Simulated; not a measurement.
Consider the ligand exchange at a B–N bond: `CNB(C)C` + NH₃ → `CB(C)N` + CH₃NH₂.

Calculated with an electronic-structure code (gas phase, PBE0-D4/def2-TZVP geometries, no zero-point term in ΔE). CCSD(T)/CBS is the MP2 limit (def2-TZVPP, def2-QZVPP) plus CCSD(T) − MP2 in def2-TZVPP, frozen cores. This one scheme is used for every species. One conformer a species, not always the lowest.

| species | CCSD(T)/CBS(def2) energy (Eh) |
| --- | --- |
| `CNB(C)C` | -199.73686 |
| NH₃ | -56.50880 |
| `CB(C)N` | -160.48988 |
| CH₃NH₂ | -95.75281 |

Problem. Work out ΔE.

Solution. ΔE = (-160.48988) + (-95.75281) − (-199.73686) − (-56.50880) = 0.00297 Eh = +0.08 eV.

Largest T1 diagnostic among the species: 0.011.

The D4 term adds +0.05 eV with B3LYP and +0.03 eV with PBE0; it sums over pairs of atoms, weighted by their polarisabilities, and B3LYP, whose exchange is more repulsive, gets the larger term. In def2-TZVPP, CCSD(T) changes the Hartree–Fock value by +0.12 eV (the triples alone add +0.02 eV) and MP2 changes it by +0.13 eV. Leaving LDA and LC-ωPBE aside and taking each functional with its dispersion term where it has one, the values, not all of them listed here, spread over 0.04 eV, from B2PLYP to revPBE-D4. LDA lies +0.06 eV from PBE without D4.

B3LYP here is the variant with VWN-RPA as its local correlation; programs differ in this.

Wall-clock times of runs on species here (4 to 15 atoms): LC-wPBE/def2-TZVPP single point, 0.75 s on 2 threads; PBE0-D4/def2-TZVP vibrational analysis (4 runs), 7.5 s to 3.6 min each on 2 to 4 threads. They ran on AMD EPYC 7R13 or Arm Neoverse V2 (where recorded). Some hosts were shared, and the program was a development build.
